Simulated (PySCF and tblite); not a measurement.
Values are calculated unless marked as measured or tabulated.
C8H4F2O2, numbered as in [c:1]1([F:2])[cH:3][o:4][c:5](-[c:7]2[o:8][cH:9][c:10]([F:11])[cH:12]2)[cH:6]1.

Search: ETKDG and KDG, MMFF94s, GFN2-xTB, 200 starts; geometries at GFN2-xTB. Energies: PBE0-D3(BJ)/pcSseg-1, with GFN2-xTB thermal terms (modes under about 100 cm⁻¹ blended into free rotors). Symmetry numbers and mirror images are counted. Conformers within 2.5 kcal/mol (GFN2-xTB free energy) were kept, 7 at most. Programs: PySCF with density fitting and tblite.

Rotational constants are equilibrium values for the commonest isotopes; dipoles come from the energy level named.

Torsions listed: O4–C5–C7–O8.

| conformer | shape | symmetry | weight % |
| --- | --- | --- | --- |
| 1 | 180° | C2h | 95.3 |
| 2 | 0° | C2v | 4.7 |

Sets of constants, in random order:

| set | A (MHz) | B (MHz) | C (MHz) | abs μa (D) | abs μb (D) | abs μc (D) |
| --- | --- | --- | --- | --- | --- | --- |
| P | 3608 | 431 | 385 | 0.00 | 0.00 | 0.00 |
| Q | 3304 | 436 | 385 | 0.00 | 0.15 | 0.00 |

Task: Match each set to its conformer.

Result: P is conformer 1, Q is conformer 2.


Conformer gaps in pcSseg-1 on xTB geometries can be 2 kcal/mol off for S=O, P=O and other polar bonds.

The run behind this (16 atoms in its input) took 76 s on one thread of Arm Neoverse V1. The host was shared with other jobs, which can slow a run.
